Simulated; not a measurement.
Reactions of `OB([SiH3])OCF`.

Computed with an electronic-structure code on PBE0-D4/def2-TZVP structures; ΔE is electronic, products minus reactants. CCSD(T)/CBS adds triple-zeta CCSD(T) − MP2 to the extrapolated MP2 energy (def2 sets, frozen cores). This one scheme is used for every species. Functionals use def2-TZVPP. Elements past krypton have def2 core potentials. For Te outer-core shells are correlated without core-valence functions, which leaves a few kJ/mol of doubt a bond. Each species was taken in one conformer, which may not be the lowest.

```csv
reaction,CCSD(T)/CBS(def2) (kJ/mol)
`OB([SiH3])OCF` → `COB(F)O[SiH3]`,-309
`OB([SiH3])OCF` + `[CH2]1[NH][AlH]1` → `FC[N]1[CH2][AlH]1` + `OB(O)[SiH3]`,-32
`OB([SiH3])OCF` + `[CH3][AlH][TeH]` → `[CH3][AlH][Te][SiH3]` + `OBOCF`,-96
`OB([SiH3])OCF` → `OBOCF` + `[SiH2]`,205
`OB([SiH3])OCF` + `CB(O)F` → `CB(F)O[SiH3]` + `OBOCF`,-116
`OB([SiH3])OCF` → `[CH]F` + `OB(O)[SiH3]`,?
`OB([SiH3])OCF` + `CCO` → `CCOCF` + `OB(O)[SiH3]`,-18
`OB([SiH3])OCF` + H₂ → `FCOB[SiH3]` + H₂O,?
`OB([SiH3])OCF` + H–F → `OB(F)[SiH3]` + `OCF`,-23
`OB([SiH3])OCF` + H₂ → `OBOCF` + SiH₄,?
```

Question: Fill in the missing values. (Estimate.)

Answer: the program gave: `OB([SiH3])OCF` → `[CH]F` + `OB(O)[SiH3]`: +351.3 kJ/mol; `OB([SiH3])OCF` + H₂ → `FCOB[SiH3]` + H₂O: +111.6 kJ/mol; `OB([SiH3])OCF` + H₂ → `OBOCF` + SiH₄: -51.2 kJ/mol.

Largest T1 diagnostic: 0.018, for `[CH]F`.

Wall times of runs on species here (2 to 12 atoms): PBE0-D4/def2-TZVPP single point (21 runs), 0.05 to 5.5 s each; CCSD(T)/def2-TZVPP single point (21 runs), 0.1 s to 5.4 min each. They ran on 2 to 4 threads of various AMD EPYC, Arm Neoverse and Intel Xeon processors (where recorded). Some hosts were shared with other jobs. The program was a development build.
